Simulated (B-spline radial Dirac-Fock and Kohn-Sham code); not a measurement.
**Magnetic form factor of the 4f shell of Lr⁵⁴⁺**

System: lawrencium as Lr⁵⁴⁺, [Kr] 4d10 4f3.

Input of the calculation (task.json; shells as n, l, electrons):

```json
{"items": [{
  "Z": 103,
  "q": 54,
  "cfg": [[1, 0, 2], [2, 0, 2], [2, 1, 6], [3, 0, 2], [3, 1, 6], [3, 2, 10], [4, 0, 2], [4, 1, 6], [4, 2, 10], [4, 3, 3]],
  "A": 266,
  "rrms": 5.9465,
  "do": ["scatter"],
  "s": [0.0, 0.05, 0.1, 0.15, 0.2, 0.25, 0.3, 0.35, 0.4, 0.45, 0.5, 0.6, 0.7, 0.8, 0.9, 1.0, 1.1, 1.2, 1.4, 1.6, 1.8, 2.0, 2.5, 3.0, 3.5, 4.0, 5.0, 6.0],
  "pz": [0, 0.1, 0.14, 0.21, 0.3, 0.43, 0.62, 0.9, 1.3, 1.9, 2.7, 3.9, 5.6, 8.1, 12.0, 17.0, 24.0, 35.0, 50.0, 72.0, 100.0],
  "hv_scatter": [17479.3, 20000, 30000, 50000, 100000, 200000, 500000, 1000000]
}]}
```

Run with: `python xray_run.py task.json out`

Method: configuration-average Dirac-Fock orbitals. Computed with a radial B-spline solver. ⟨j_K⟩ is the integral of the 4f radial density with the spherical Bessel function j_K(4πsr), s = sin θ/λ.

Hund's rules give S = 3/2, L = 6, J = 9/2 for 4f3, so g = 0.727, and the dipole approximation is F = ⟨j0⟩ + C₂⟨j2⟩ with C₂ = (2 − g)/g = 1.750.

| s (Å⁻¹) | ⟨j0⟩ | ⟨j2⟩ | ⟨j4⟩ | ⟨j6⟩ | F (dipole) |
| --- | --- | --- | --- | --- | --- |
| 0 | 1.0000 | 0.0000 | 0.0000 | 0.0000 | 1.0000 |
| 0.05 | 0.9987 | 0.0005 | 0.0000 | 0.0000 | 0.9996 |
| 0.1 | 0.9946 | 0.0021 | 0.0000 | 0.0000 | 0.9984 |
| 0.15 | 0.9880 | 0.0048 | 0.0000 | 0.0000 | 0.9964 |
| 0.2 | 0.9788 | 0.0085 | 0.0000 | 0.0000 | 0.9936 |
| 0.25 | 0.9670 | 0.0131 | 0.0001 | 0.0000 | 0.9899 |
| 0.3 | 0.9528 | 0.0187 | 0.0001 | 0.0000 | 0.9855 |
| 0.35 | 0.9363 | 0.0252 | 0.0002 | 0.0000 | 0.9803 |
| 0.4 | 0.9175 | 0.0324 | 0.0004 | 0.0000 | 0.9743 |
| 0.45 | 0.8967 | 0.0404 | 0.0007 | 0.0000 | 0.9674 |
| 0.5 | 0.8740 | 0.0491 | 0.0010 | 0.0000 | 0.9598 |
| 0.6 | 0.8234 | 0.0679 | 0.0020 | 0.0000 | 0.9422 |
| 0.7 | 0.7670 | 0.0883 | 0.0035 | 0.0001 | 0.9216 |
| 0.8 | 0.7064 | 0.1094 | 0.0057 | 0.0002 | 0.8979 |
| 0.9 | 0.6430 | 0.1305 | 0.0087 | 0.0004 | 0.8714 |
| 1 | 0.5782 | 0.1509 | 0.0124 | 0.0006 | 0.8422 |
| 1.1 | 0.5133 | 0.1699 | 0.0170 | 0.0010 | 0.8106 |
| 1.2 | 0.4497 | 0.1869 | 0.0225 | 0.0016 | 0.7768 |
| 1.4 | 0.3299 | 0.2138 | 0.0355 | 0.0035 | 0.7040 |
| 1.6 | 0.2253 | 0.2294 | 0.0507 | 0.0066 | 0.6267 |

Radial moments of the shell: ⟨r²⟩ = 0.07279, ⟨r⁴⟩ = 0.008295, ⟨r⁶⟩ = 0.001366 in powers of bohr.
